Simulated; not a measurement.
Reactions of C₂H₅FMg, SMILES `C[CH2][Mg][F]`.

Gas-phase electronic energies from the program, PBE0-D4/def2-TZVP geometries. CCSD(T)/CBS is the MP2 limit (def2-TZVPP, def2-QZVPP) plus CCSD(T) − MP2 in def2-TZVPP, frozen cores. This one scheme is used for every species. For Br, Mg outer-core shells are correlated without core-valence functions, which leaves a few kJ/mol of doubt a bond. Scalar relativity is left out up to krypton. One conformer a species, not always the lowest.

(1) Order these by ΔE at CCSD(T)/CBS, lowest first. (Best estimate.)
A. `C[CH2][Mg][F]` + `CSC(C)C` → `C[CH](C)[Mg][F]` + `CCSC`
B. `C[CH2][Mg][F]` + H–F → `[F][Mg][F]` + ethane
C. `C[CH2][Mg][F]` + HBr → `[F][Mg][Br]` + ethane
D. `C[CH2][Mg][F]` + `NCS` → `CCNCS` + `[F][MgH]`
E. `C[CH2][Mg][F]` + NH₃ → `[NH2][Mg][F]` + ethane

Largest T1 diagnostic: 0.012, for `[F][Mg][F]`.

Results:

(1) C (-56.0 kcal/mol), B (-48.2 kcal/mol), E (-20.0 kcal/mol), A (+3.9 kcal/mol), D (+6.2 kcal/mol).

Wall-clock times of runs on species here: PBE0-D4/def2-TZVP vibrational analysis (13 runs), 1.2 s to 4.4 min each. They ran on 2 to 4 threads of various AMD EPYC, Arm Neoverse and Intel Xeon processors (where recorded). Some shared hosts; development build.
